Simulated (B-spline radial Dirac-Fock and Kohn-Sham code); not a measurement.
## Binding energies of Cm⁸³⁺

System: Cm⁸³⁺, 1s2 2s2 2p6 3s2 3p1; nuclear rms radius 5.8153 fm (A = 247).

The run's input, task.json:

```json
{"items": [{
  "Z": 96,
  "q": 83,
  "cfg": [[1, 0, 2], [2, 0, 2], [2, 1, 6], [3, 0, 2], [3, 1, 1]],
  "A": 247,
  "rrms": 5.8153,
  "do": ["binding"]
}]}
```

Run with: `python xray_run.py task.json out`

The computed values come from an atomic code on a B-spline grid: ΔSCF Dirac-Fock with Breit, self-energy and vacuum polarisation, finite nucleus, configuration average. Electron correlation is not included. Energies are counted from the vacuum level.

All terms are in eV, carry their sign (relaxation lowers the binding energy) and add up to the binding energy; ⟨r⟩ is the mean radius of the orbital in the initial state.

| subshell | −ε (Koopmans) | relaxation | Breit | QED | binding energy | ⟨r⟩ (bohr) |
| --- | --- | --- | --- | --- | --- | --- |
| K | 137649.5 | -34.22 | -540.72 | -299.69 | 136774.9 | 0.013 |
| L1 | 32724.8 | -5.41 | -66.65 | -52.61 | 32600.1 | 0.052 |
| L2 | 31947.9 | -8.57 | -111.74 | -5.93 | 31821.7 | 0.042 |
| L3 | 27079.7 | -5.32 | -54.16 | -7.82 | 27012.4 | 0.052 |
| M1 | 13218.3 | -0.46 | -17.09 | -14.36 | 13186.4 | 0.129 |
| M2,3 | 12090.6 | -0.44 | -17.85 | -2.63 | 12069.7 | 0.135 |

For the deepest level, K (1s), the Breit terms make up -0.395 % of the binding energy, QED -0.219 % and orbital relaxation -0.025 %.

Spin-orbit splittings: 2p 4809.2 eV.

Going to the tabulated ground configuration of the next ion removes an electron from M2,3 (3p), computed at 12069.7 eV. NIST lists 12950 ± 190 eV as the ionisation energy of this species (theoretical), +880.30 eV from the computed value. Where a p, d or f shell is open in either ion the computed value averages over both j values and all terms, while the table refers to the lowest levels; that difference holds spin-orbit splitting (largest in heavy or highly charged ions), term energies where several electrons share open shells, and correlation, and it can reach 10 % or more.
